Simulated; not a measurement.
A nudged elastic band was laid between two geometries of C$_{2}$H$_{8}$FSbSi (13 atoms, charge 0, multiplicity 1).

All numbers below come from an electronic-structure code, RKS B3LYP-D4/def2-SVP.

```json
{"movable images": "5", "climbing image": "yes", "spring": "5.0 eV/Å²", "optimiser": "quadratic models (default)", "start path": "through a guess of the saddle point", "force threshold": "0.05 eV/Å", "iteration limit": "60", "end points": "relaxed"}
```

First end point:

```xyz
13
Properties=species:S:1:pos:R:3
C -1.742 0.482 1.282
Si -0.380 0.899 0.073
F 0.869 1.540 0.929
C 0.288 -0.590 -0.835
Sb 2.439 -0.369 -1.346
H -2.080 1.377 1.829
H -1.393 -0.260 2.018
H -2.612 0.057 0.754
H -0.807 1.953 -0.892
H -0.245 -0.729 -1.791
H 0.179 -1.514 -0.247
H 2.538 -1.981 -1.964
H 2.965 -0.900 0.205
```

Last end point:

```xyz
13
Properties=species:S:1:pos:R:3
C -1.856 0.637 1.141
Si -0.275 0.731 0.148
F 0.857 1.474 1.081
C 0.422 -0.939 -0.306
Sb 2.616 -0.863 -0.631
H -2.202 1.640 1.437
H -1.710 0.040 2.057
H -2.656 0.163 0.549
H -0.444 1.574 -1.068
H -0.051 -1.326 -1.221
H 0.253 -1.670 0.502
H 2.506 0.474 -1.716
H 2.561 -1.969 -1.958
```

(1) Which bonds break or form, and what moves?

(2) What energy profile does the band end with?

(3) What is the geometry of the highest image?

(4) What are the harmonic wavenumbers there?

The band took 6 iterations and of the order of 4 core-minutes.

## Answers

(1) No bond is made or broken. The dihedral H11–C4–Sb5–H13 goes from -40 to 97°.

(2) The forces met the threshold. The highest image is number 3 of 0 to 6, 0.053 eV above the first end and 0.073 eV above the last; the last end lies 0.019 eV below the first. A vibrational analysis at the climbing image gives one clearly imaginary mode, 91i cm⁻¹: a first-order saddle point.

| image | path coordinate (Å) | energy (eV) | dihedral H11–C4–Sb5–H13 (°) |
| --- | --- | --- | --- |
| 0 | 0.00 | 0.000 | -40 |
| 1 | 0.85 | 0.017 | -20 |
| 2 | 1.71 | 0.050 | 5 |
| 3 | 2.56 | 0.053 | 29 |
| 4 | 3.44 | 0.027 | 56 |
| 5 | 4.32 | 0.000 | 78 |
| 6 | 5.20 | -0.019 | 97 |

(3) 
```xyz
13
Properties=species:S:1:pos:R:3
C -1.916 0.557 1.122
Si -0.332 0.911 0.193
F 0.681 1.719 1.198
C 0.533 -0.653 -0.336
Sb 2.562 -0.355 -1.202
H -2.404 1.484 1.467
H -1.719 -0.077 2.002
H -2.628 0.022 0.471
H -0.580 1.807 -0.973
H -0.073 -1.201 -1.075
H 0.667 -1.316 0.534
H 2.122 -1.033 -2.728
H 3.108 -1.900 -0.658
```

(4) 91i, 43, 88, 163, 175, 252, 263, 484, 547, 608, 643, 681, 729, 763, 780, 833, 839, 895, 916, 991, 1043, 1276, 1381, 1429, 1433, 1904, 1911, 2212, 3025, 3058, 3114, 3122, 3123 cm⁻¹.

Time of the run: 2.2 min on 2 threads of Intel(R) Xeon(R) Platinum 8375C CPU @ 2.90GHz (Ice Lake), on a shared host, peak memory 0.37 GiB.
